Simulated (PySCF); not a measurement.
A PySCF script (with the pyscf-properties extension) for the NMR shieldings of SMILES C[Se][Cu]<-[n]1ccccc1, C6H8CuNSe, on a PBE0-D3(BJ)/def2-SVP geometry:

```python
import basis_set_exchange as bse
import numpy as np
from pyscf import gto, dft
from pyscf.prop import nmr

atoms = """
Cu    0.085287   -0.446691   -1.522223
N     0.153690   -0.484856    0.415647
C    -0.827098   -1.070604    1.117898
C    -0.824939   -1.116706    2.506578
C     0.233893   -0.530017    3.195279
C     1.251917    0.078897    2.465898
C     1.174039    0.077879    1.078317
H    -1.638189   -1.516495    0.537190
H    -1.645147   -1.606517    3.034308
H     0.265229   -0.547978    4.287184
H     2.102515    0.550826    2.960567
H     1.952958    0.540224    0.466995
Se    0.030886   -0.486540   -3.769585
C    -0.508639    1.373630   -4.112746
H    -1.500711    1.588468   -3.693056
H    -0.555100    1.509217   -5.202651
H     0.220878    2.086674   -3.705339
"""
names = {"Cu": "pcSseg-2", "N": "pcSseg-1", "C": "pcSseg-1", "H": "pcSseg-1", "Se": "pcSseg-1"}
basis = {el: gto.basis.parse(bse.get_basis(n, elements=[el], fmt="nwchem")) for el, n in names.items()}
mol = gto.M(atom=atoms, basis=basis, charge=0, verbose=0)
mf = dft.RKS(mol, xc="PBE0")
mf.grids.level = 2
mf.grids.alignment = dft.numint.BLKSIZE   # the property module wants whole blocks of grid points
mf.conv_tol = 1e-9
mf.kernel()

calc = nmr.RKS(mf)   # GIAO
C = mf.mo_coeff
Co = C[:, mf.mo_occ > 0]
resp = mf.gen_response(singlet=True, hermi=2)
def vind(x):   # induced exchange potential for any number of trial vectors
    d = np.einsum("pi,xij,qj->xpq", C, 2 * x.reshape(-1, C.shape[1], Co.shape[1]), Co, optimize=True)
    return np.einsum("xpq,pi,qj->xij", resp(d - d.transpose(0, 2, 1)), C, Co, optimize=True).ravel()
mo1, _ = nmr.rhf.solve_mo1(calc, with_cphf=vind)
sigma = calc.kernel(mo1)
for i, s in enumerate(sigma):   # ppm
    print("%2d %-2s %9.2f" % (i, mol.atom_pure_symbol(i), np.trace(s) / 3))
```

**Question.** What are the results?

**Answer.** 
```
 0 Cu    980.09
 1 N     -23.20
 2 C      28.44
 3 C      53.41
 4 C      39.52
 5 C      53.43
 6 C      28.58
 7 H      22.52
 8 H      23.72
 9 H      23.29
10 H      23.73
11 H      22.52
12 Se   2158.47
13 C     180.34
14 H      29.53
15 H      30.07
16 H      29.51
```

These numbers come from an equivalent density-fitted implementation of the same equations, which agrees with the script to about 0.01 ppm for H and up to a few tenths of a ppm for heavy atoms, so last digits may differ.

**Question.** Turn these shieldings into chemical shifts. References, each an isolated molecule treated in the same way: NH3 for ¹⁵N (σref 265.67); ¹³C (σref 184.41) and ¹H (σref 31.27) vs TMS; Me2Se for ⁷⁷Se (σref 1769.71).

**Answer.** Averaging equivalent atoms: N 1: 288.9; C 2/6: 155.9; C 4: 144.9; C 3/5: 131.0; C 13: 4.1; H 7/11: 8.75; H 9: 7.98; H 8/10: 7.54; H 14/15/16: 1.56; Se 12: -389 ppm. No reference was computed at this level for Cu. Experimental scales use liquid or dissolved standards, which lie at an offset from isolated NH3 (liquid NH3: subtract about 20 ppm). Unscaled 15N shifts of sp2 nitrogen come out 20 to 40 ppm too high even then.

Relativistic effects, spin–orbit coupling among them, are left out; they matter for Se and for the light atoms bonded to it.

Size and cost of the density-fitted run: 273 basis functions; peak memory 2.3 GiB.

Time and hardware: the PBE0/pcSseg-1 Cu:pcSseg-2 NMR shielding run behind this (17 atoms in its input) took 48 s on 2 threads of AMD EPYC 9R45. The host was shared with other jobs.
